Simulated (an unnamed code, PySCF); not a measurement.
Lewis adduct: BFH2 (SMILES BF) (first 4 atoms) with H2O (SMILES O); geometry from B3LYP-D3(BJ)/def2-TZVP, rigid monomers moved along the line of their centres of mass till B1···O5 is 1.61 Å.
(charge 0, multiplicity 1):
| atom | x (Å) | y (Å) | z (Å) |
|---|---|---|---|
| B | -0.3208 | 0.5431 | 1.3224 |
| F | -0.5859 | -0.6921 | 0.7760 |
| H | 0.7139 | 1.0478 | 0.9814 |
| H | -1.2811 | 1.2327 | 1.5314 |
| O | 0.0520 | 0.0933 | 2.8262 |
| H | 0.7968 | -0.5241 | 2.8001 |
| H | -0.6959 | -0.3846 | 3.2119 |

Quantity: the interaction energy.

Counterpoise-corrected where a basis set is named; no monomer relaxation.

Frozen-core correlation. CBS: X⁻³ extrapolation of the correlation energy, Hartree–Fock from the larger set.

Run with the unnamed code (Gaussian basis) for Hartree–Fock, density functionals and correlated methods; PySCF for the dispersion terms. Values without a source in brackets are computed.

Costs are ratios of core time to PBE/def2-TZVPPD (roughly 4 s), for whole runs (searches for the state included, and forces where a run took them) on one shared machine, so rough; each difference counts from -15.42 kcal/mol (CCSD(T)/CBS(aug-cc-pVDZ, aug-cc-pVTZ), a level with limits of its own).

A star marks coupled-cluster runs past 200 virtual orbitals, where the program's memory plan changes under this machine's limit, so their costs aren't comparable with smaller runs.

| level | basis functions | cost | difference (kcal/mol) |
|---|---|---|---|
| PBE/def2-TZVPPD | 185 | ×1 | 0.82 |
| PBE-D3(BJ)/def2-TZVPPD | 185 | ×1 | -0.10 |
| PBE0/def2-TZVPPD | 185 | ×1 | -1.59 |
| PBE0-D3(BJ)/def2-TZVPPD | 185 | ×1 | -2.34 |
| B3LYP/def2-TZVPPD | 185 | ×2 | 2.78 |
| B3LYP-D3(BJ)/def2-TZVPPD | 185 | ×2 | 1.26 |
| r2SCAN/def2-TZVPPD | 185 | ×2 | -1.97 |
| r2SCAN-D3(BJ)/def2-TZVPPD | 185 | ×2 | -2.21 |
| wB97X-V/def2-TZVPPD | 185 | ×3 | -0.16 |
| wB97M-V/def2-TZVPPD | 185 | ×4 | -0.66 |
| CCSD(T)/aug-cc-pVDZ | 105 | ×4 | 5.76 |
| CCSD(T)/aug-cc-pVTZ | 230 | ×300* | 1.11 |

The cheapest listed level whose difference stays within 0.25 kcal/mol: PBE-D3(BJ)/def2-TZVPPD (-0.10 kcal/mol, cost ×1).

With a budget of 100 times the cost of PBE/def2-TZVPPD, the closest level: PBE-D3(BJ)/def2-TZVPPD, at -0.10 kcal/mol; next is wB97X-V/def2-TZVPPD at -0.16 kcal/mol.

The unnamed code is an electronic-structure program.
